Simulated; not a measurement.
Two structures of CH6BGeLi

Structure X is a singlet given by its coordinates and structure Y is a singlet given by its coordinates. Both are isolated molecules in the gas phase, relaxed with BLYP-D3(BJ)/def2-SVP.

X (Å):

```xyz
10

C    -0.7041   -0.1747   -1.4014
B     0.3116   -0.7927   -0.5390
Ge    1.1945    0.1760    1.0580
Li   -0.6646   -2.1028   -1.7615
H    -1.1959   -0.5378   -2.3435
H    -1.0424    0.8594   -1.2348
H     0.6924   -1.9754   -0.7035
H     0.6419    1.6240    1.2567
H     0.9939   -0.5575    2.4270
H     2.7456    0.3208    0.9074
```

Close contacts (Å): C1–B2 1.47, C1–Li4 1.96, B2–Ge3 2.07, B2–Li4 2.04, C1–H5 1.12, C1–H6 1.10, B2–H7 1.25, Ge3–H8 1.56, Ge3–H9 1.57, Ge3–H10 1.57, Li4–H5 1.75, Li4–H7 1.73.

Y (Å):

```yaml
atoms:
  - { symbol: C, position_ang: [-1.0882, -1.5105, 0.6397] }
  - { symbol: B, position_ang: [-0.5047, -1.3534, -0.7077] }
  - { symbol: Ge, position_ang: [-0.5558, -2.8001, 1.9934] }
  - { symbol: Li, position_ang: [-1.1196, -3.3619, -0.4030] }
  - { symbol: H, position_ang: [-1.6964, -0.6942, 1.0673] }
  - { symbol: H, position_ang: [0.1012, -2.3234, -1.2355] }
  - { symbol: H, position_ang: [-0.6443, -0.3923, -1.4370] }
  - { symbol: H, position_ang: [-0.4315, -4.1873, 1.1677] }
  - { symbol: H, position_ang: [-1.6010, -3.0817, 3.1117] }
  - { symbol: H, position_ang: [0.8516, -2.6624, 2.6439] }
```

Close contacts (Å): C1–B2 1.48, C1–Ge3 1.94, C1–Li4 2.13, B2–Li4 2.12, Ge3–Li4 2.53, C1–H5 1.10, B2–H6 1.26, B2–H7 1.21, Ge3–H8 1.62, Ge3–H9 1.56, Ge3–H10 1.56, Li4–H6 1.81, Li4–H8 1.90.

Task: Estimate which is lower in electronic energy at CCSD(T)/def2-TZVP, and by roughly how much.

Result: The CCSD(T)/def2-TZVP calculation puts structure Y lower, by 6.59 kJ/mol.

The same difference at several levels:

```csv
level,geometry,E(Y) − E(X) (kJ/mol),departure from the last row (kJ/mol),"job, with rough time for the two"
BLYP-D3(BJ)/def2-SVP,BLYP-D3(BJ)/def2-SVP,−6.67,−0.08,"optimisation, 32 s"
HF/def2-TZVP,BLYP-D3(BJ)/def2-SVP,−13.87,−7.28,part of the CCSD(T) run
MP2/def2-TZVP,BLYP-D3(BJ)/def2-SVP,−9.65,−3.06,part of the CCSD(T) run
CCSD(T)/def2-TZVP,BLYP-D3(BJ)/def2-SVP,−6.59,,"single point, 87 s"
```

The levels shown agree on the order. The largest departure from CCSD(T)/def2-TZVP is that of HF/def2-TZVP, 7.28 kJ/mol. Levels run at GFN2-xTB geometries aren't shown.

With harmonic frequencies from BLYP-D3(BJ)/def2-SVP (ideal gas, rigid rotor, one conformer each, 200 K, 1 atm): on the last row, ΔE + ΔZPE = −8.89 kJ/mol. A mode under 50 cm⁻¹ makes harmonic enthalpies and free energies unreliable, so none is given.

The correlated steps freeze 11 core orbitals; the filled d shell of Ge is correlated; the last core shell of Li is correlated, in a basis made for valence electrons. Run with an electronic-structure code; the last row on 2 threads of Arm Neoverse V1 on a shared host.
